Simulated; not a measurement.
Reactions of CH8GeSSi (`C[SiH2][GeH2][SH]`).

Isolated molecules relaxed with PBE0-D4/def2-TZVP; ΔE leaves out vibrations. CCSD(T)/CBS adds triple-zeta CCSD(T) − MP2 to the extrapolated MP2 energy (def2 sets, frozen cores). This one scheme is used for every species. DFT in def2-TZVPP. B3LYP here is the variant with VWN-RPA as its local correlation; programs differ in this. Triplets are unrestricted, without spin–orbit coupling. For Ge, Mg outer-core shells are correlated without core-valence functions, which leaves a few kJ/mol of doubt a bond. Scalar relativity is left out up to krypton. One conformer a species, not always the lowest.

```
                                                                  reaction  PBE-D4 (kJ/mol)  B3LYP-D4 (kJ/mol)  CCSD(T)/CBS(def2) (kJ/mol)
                   `C[SiH2][GeH2][SH]` + H–F → `[F][GeH2][SH]` + `C[SiH3]`              -32                -46                         -37
                          `C[SiH2][GeH2][SH]` + H₂ → `C[SiH2][GeH3]` + H₂S               33                 29                          28
                        `C[SiH2][GeH2][SH]` → `[CH3][GeH2][SH]` + `[SiH2]`              277                262                         262
`C[SiH2][GeH2][SH]` + `[SH][Mg][SH]` → `C[S][Mg][SH]` + `[SiH3][GeH2][SH]`               74                 74                          76
                       `C[SiH2][GeH2][SH]` + H₂ → `[SiH3][GeH2][SH]` + CH₄              -21                -27                         -24
              `C[SiH2][GeH2][SH]` → `[CH2]` (triplet) + `[SiH3][GeH2][SH]`              487                472                         480
                  `C[SiH2][GeH2][SH]` + H₂O → `[OH][GeH2][SH]` + `C[SiH3]`               -2                -14                          -9
                     `C[SiH2][GeH2][SH]` + H₂O → `O[SiH2][GeH2][SH]` + CH₄              -73                -86                         -79
```

Largest T1 diagnostic: 0.014, for `[SiH2]`.

Wall times of runs on species here (2 to 12 atoms): PBE-D4/def2-TZVPP single point (17 runs), 0.1 to 3.6 s each on 2 to 4 threads; B3LYP-D4/def2-TZVPP single point (17 runs), 0.1 to 8 s each on 2 to 4 threads; CCSD(T)/def2-TZVPP single point (17 runs), 0.1 s to 5.3 min each on 2 to 4 threads, plus one NVIDIA H100 GPU for 2 of the runs; PBE0-D4/def2-TZVP relaxation (17 runs), 0.15 s to 1.9 min each on 2 to 4 threads. They ran on various AMD EPYC, Arm Neoverse and Intel Xeon processors (where recorded). Some hosts and some GPUs were shared, so the times are rough. The program was a development build.
